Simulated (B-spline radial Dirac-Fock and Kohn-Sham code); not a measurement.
## Form factor and incoherent scattering function of At⁴¹⁺

System: astatine as At⁴¹⁺ in the configuration 1s2 2s2 2p6 3s2 3p6 3d10 4s2 4p6 4d8.

These are calculated numbers from a radial B-spline solver; the model is Dirac-Fock densities. f₀ is the Fourier transform of the spherical electron density, S the Waller-Hartree incoherent function, and s = sin θ/λ.

```
s (Å⁻¹)      f₀       S
      0  44.000   0.000
   0.04  43.967   0.028
   0.05  43.948   0.043
   0.07  43.899   0.084
   0.08  43.868   0.110
   0.11  43.751   0.207
   0.13  43.652   0.289
   0.17  43.408   0.490
   0.21  43.102   0.741
   0.27  42.531   1.204
   0.34  41.708   1.863
   0.43  40.427   2.864
   0.54  38.581   4.262
   0.68  35.917   6.197
   0.86  32.251   8.743
   1.09  27.684  11.845
   1.37  22.950  15.264
   1.73  18.607  19.112
   2.19  15.214  23.137
   2.76  12.365  26.813
   3.48   9.309  30.144
    4.4   6.560  33.274
   5.55   4.971  36.077
```

f₀ starts at the number of electrons, 44, and has fallen to half at s ≈ 1.45 Å⁻¹. The sum of ⟨r²⟩ over the electrons is 2.811 bohr².
